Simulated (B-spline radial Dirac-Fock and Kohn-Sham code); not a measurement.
## The L3 (2p3/2) hole of rutherfordium ions: width and yield against charge

Method: one-electron (LDA, Dirac) transition rates at Dirac-Fock energies. Computed with a B-spline atomic structure program. Tabulated ground configurations, configuration averages; single configurations, so decays that open only by mixing (as 1s 2s² with 1s 2p² in Be-like ions) are missing and such tiny yields are far too low.

```tsv
ion	configuration	radiative (eV)	non-radiative (eV)	yield
Rf	[Rn] 5f14 6d2 7s2	6.33	5.30	0.544
Rf⁺	[Rn] 5f14 6d1 7s2	6.33	5.30	0.544
Rf²⁺	[Rn] 5f14 7s2	6.33	5.30	0.544
Rf³⁺	[Rn] 5f14 7s1	6.33	5.30	0.544
Rf⁴⁺	[Rn] 5f14	6.33	5.30	0.544
```
